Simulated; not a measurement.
Results of a calculation; reference values are marked as such.
Th2.5+, 87.5 electrons, occupied as [Rn] 6d1.5 (fractional occupations, a model configuration). Level of theory: scalar-relativistic Kohn-Sham, PBE, spin-unpolarised, spherical densities, point nucleus (a radial shooting solver on a logarithmic mesh with Libxc functionals).

Unscreened Slater integrals over Kohn-Sham orbitals (cm^-1).

F0(6d,6d): 74433
F2(6d,6d): 40157
F4(6d,6d): 27061
F0(6d,6p): 85459
F2(6d,6p): 41406
G1(6d,6p): 44734
G3(6d,6p): 28341
F0(6d,6s): 89111
G2(6d,6s): 22387
F0(6d,5d): 94698
F2(6d,5d): 21868
F4(6d,5d): 9512.4
G0(6d,5d): 4058.4
G2(6d,5d): 5322.9
G4(6d,5d): 4558.5
F0(6p,6p): 106680
F2(6p,6p): 58617
F0(6p,6s): 115750
G1(6p,6s): 72910
F0(6p,5d): 129580
F2(6p,5d): 44004
G1(6p,5d): 13502
G3(6p,5d): 12804
F0(6s,6s): 128930
F0(6s,5d): 151400
G2(6s,5d): 27037
F0(5d,5d): 212560
F2(5d,5d): 112850
F4(5d,5d): 76772

Derived for the open shells (J is the average intra-shell exchange parameter used in DFT+U). 6d: Racah B = F2/49 - 5 F4/441 = 512.7 cm^-1, C = 35 F4/441 = 2148 cm^-1, C/B = 4.19, F4/F2 = 0.674, J = (F2 + F4)/14 = 4801 cm^-1.

Time and hardware: the run behind this took 0.2 s of wall time on one thread (processor not recorded).
